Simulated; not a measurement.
Values are calculated unless marked as measured or tabulated.
Species: the rhenium ion Re4+. Configuration: [Xe] 4f14 5d3. Level of theory: scalar-relativistic Kohn-Sham, BP86, spin-unpolarised, spherical densities, point nucleus (a radial shooting solver on a logarithmic mesh with Libxc functionals).

Normalised radial functions P(r) = r R(r), r in bohr:

r               5p      4f
0.0007715   0.0012  0.0000
0.001021    0.0019  0.0000
0.001362    0.0031  0.0000
0.001816    0.0050  0.0000
0.002403    0.0080  0.0000
0.003205    0.0129  0.0000
0.00424     0.0204  0.0000
0.005656    0.0324  0.0000
0.007483    0.0500  0.0000
0.009981    0.0766  0.0001
0.01331     0.1138  0.0003
0.01761     0.1602  0.0007
0.02349     0.2136  0.0020
0.03108     0.2573  0.0054
0.04146     0.2665  0.0141
0.05529     0.2023  0.0351
0.07316     0.0448  0.0802
0.09758    -0.1866  0.1740
0.1291     -0.3633  0.3371
0.1722     -0.3183  0.5946
0.2297      0.0290  0.9157
0.3039      0.4463  1.2004
0.4053      0.5364  1.3378
0.5363      0.0974  1.2484
0.7153     -0.6050  0.9728
0.9464     -1.0400  0.6398
1.262      -0.9856  0.3398
1.684      -0.6039  0.1410
2.228      -0.2464  0.0442
2.971      -0.0585  0.0087
3.931      -0.0076  0.0010
5.243      -0.0004  0.0001

5p: eigenvalue -90.776 eV, 3 radial nodes at r = 0.0777, 0.225, 0.559 bohr, <r> = 1.18 bohr, 90 % of the charge inside 1.72 bohr. 4f: eigenvalue -87.194 eV, 0 radial nodes, <r> = 0.578 bohr, 90 % of the charge inside 0.950 bohr.

The run behind this needed 0.17 s (wall time) on one thread (processor not recorded).
